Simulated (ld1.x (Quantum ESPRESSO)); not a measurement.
## Pseudopotential generation for Cu: PAW, LDA (PZ), scalar-relativistic.

```json
{"Element": "copper", "Generator": "ld1.x (Quantum ESPRESSO) 7.5", "Type": "PAW", "Functional": "LDA (PZ)", "Relativity": "scalar-relativistic", "Frozen core": "[Ar]", "Valence charge": "11", "Reference configuration": "3d10 4s1 4p0", "Partial waves": "4s (bound): rcut 1.70, rcutus 2.25 bohr; 4s channel at 4.7 Ry: rcut 1.70, rcutus 2.25 bohr; 4p (bound, empty): rcut 2.70, rcutus 3.10 bohr; 4p channel at 3.55 Ry: rcut 2.70, rcutus 3.10 bohr; 3d (bound): rcut 0.90, rcutus 1.15 bohr; 3d channel at 4.55 Ry: rcut 0.90, rcutus 1.15 bohr", "Local potential": "all-electron potential smoothed inside 0.90 bohr (lloc = -1)", "Core correction": "a·sin(br)/r model core inside 0.55 bohr", "Augmentation charge": "PSQ, inside the norm-conserving radii"}
```

Results:

| Quantity | Value |
| --- | --- |
| Configuration tests | test run stopped at test 5 of 9 (negative rho) |
| Lowest eigenvalue of the overlap operator | -0.10 (s channel); it is negative, so in a basis up to 400 Ry S is not positive definite and the file is unfit for use |
| Density cutoff estimated by the generator | 520 Ry |

The ghost test of this file was not conclusive. Its overlap operator is not positive definite in a basis up to 400 Ry (lowest eigenvalue s -0.10), so the file is unfit for use: the generalised eigenproblem breaks down once the basis is large enough, and its test numbers describe a broken file.

Generation and tests took about 1.2 s on one core of a shared server CPU.
